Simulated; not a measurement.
A set of 12 reactions (ligand exchange), with CCSD(T)/CBS values in kJ/mol:

| reaction | ΔE |
| --- | --- |
| `CNBCl` + H–F → `CNBF` + HCl | -38.8 |
| `[OH][GeH2][O][SiH](O)O` + `O[SiH](O)F` → `O[SiH](O)O[SiH](O)F` + `[OH][GeH2][OH]` | 7.7 |
| `BN(C)[SiH2]F` + `O=CO` → `O=CO[SiH2]F` + `BNC` | -39.6 |
| `O[SiH2]S[SiH2]Cl` + `O[SiH](F)F` → `O[SiH2]O[SiH](F)F` + `S[SiH2]Cl` | -50.8 |
| `NC([SiH3])[SiH2]Cl` + `O[SiH2]O` → `O[SiH2]O[SiH2]Cl` + `NC[SiH3]` | -118.5 |
| `[F][GeH3]` + `[SH][GeH3]` → `[GeH3][S][GeH3]` + H–F | -4.1 |
| `[SiH3]BO[SiH3]` + `C[SiH2][AlH][OH]` → `C[SiH2][AlH][O][SiH3]` + `BO[SiH3]` | -130.5 |
| `N[SiH](Cl)BF` + NH₃ → `N[SiH](N)Cl` + `BF` | -98.2 |
| `FB(F)[Si](Cl)(Cl)Cl` + `C[SeH]` → `C[Se]B(F)F` + `Cl[SiH](Cl)Cl` | -85.9 |
| `[SiH3][AsH2]` + `[OH][GeH]([F])[F]` → `[F][GeH]([F])[O][SiH3]` + `[AsH3]` | -67.4 |
| `O[SiH2]S[SiH2]Cl` + `C[SiH](N)O` → `C[SiH](O)N[SiH2]O` + `S[SiH2]Cl` | -2.8 |
| `[OH][Ge]([OH])([SiH3])[Cl]` + `N[SiH](N)N` → `N[SiH](N)N[SiH3]` + `[OH][GeH]([OH])[Cl]` | -34.1 |

Gas-phase electronic energies from the program, PBE0-D4/def2-TZVP geometries. CCSD(T)/CBS adds triple-zeta CCSD(T) − MP2 to the extrapolated MP2 energy (def2 sets, frozen cores). This one scheme is used for every species. Functionals use def2-TZVPP. For As, Ge, Se outer-core shells are correlated without core-valence functions, which leaves a few kJ/mol of doubt a bond. Scalar relativity is left out up to krypton. Each species was taken in one conformer, which may not be the lowest.

Give the mean, mean absolute and largest difference (level minus CCSD(T)/CBS, kJ/mol) for: PBE-D4, r2SCAN-D4, ωB97X-V, B2PLYP, PBE, r2SCAN, PBE0, HF/def2-TZVPP, CCSD(T)/def2-TZVPP, HF/def2-QZVPP, MP2/def2-QZVPP, HF/CBS(def2), MP2/CBS(def2), CCSD/CBS(def2). (An estimate is asked.)

The calculation gave: 
| level | mean | mean absolute | largest |
| --- | --- | --- | --- |
| PBE-D4 | 11.7 | 11.9 | 25.0 |
| r2SCAN-D4 | 2.6 | 3.8 | 10.8 |
| ωB97X-V | 1.5 | 3.1 | 15.9 |
| B2PLYP | -1.6 | 4.6 | 16.8 |
| PBE | 11.1 | 11.9 | 26.8 |
| r2SCAN | 2.5 | 4.1 | 12.5 |
| PBE0 | 6.5 | 7.1 | 16.2 |
| HF/def2-TZVPP | -12.6 | 17.9 | 31.5 |
| CCSD(T)/def2-TZVPP | -0.6 | 2.4 | 6.1 |
| HF/def2-QZVPP | -13.8 | 19.5 | 34.2 |
| MP2/def2-QZVPP | -1.9 | 3.9 | -9.0 |
| HF/CBS(def2) | -14.0 | 19.7 | 34.5 |
| MP2/CBS(def2) | -1.3 | 4.7 | -8.8 |
| CCSD/CBS(def2) | -2.0 | 2.6 | -5.2 |

The largest T1 diagnostic in the set is 0.016, for `O=CO` (customary mark 0.02).

CCSD(T)/CBS is a level of theory with its own doubt, and the functionals carry their triple-zeta basis error, so these figures describe this set and don't rank the functionals.

Wall-clock times of runs on species here (2 to 15 atoms): PBE-D4/def2-TZVPP single point (45 runs), 0.2 to 9.5 s each on 2 to 4 threads, plus one NVIDIA H100 GPU for 3 of the runs; wB97X-V/def2-TZVPP single point (45 runs), 0.4 to 19 s each on 2 to 4 threads, plus one NVIDIA H100 GPU for 3 of the runs; CCSD(T)/def2-TZVPP single point (44 runs), 0.25 s to 17 min each on 2 to 4 threads, plus one NVIDIA H100 GPU for 8 of the runs; PBE0-D4/def2-TZVP vibrational analysis (35 runs), 1.2 s to 4.8 min each on 2 to 4 threads. They ran on various AMD EPYC, Arm Neoverse and Intel Xeon processors (where recorded). Some hosts and some GPUs were shared, so the times are rough. The program was a development build.
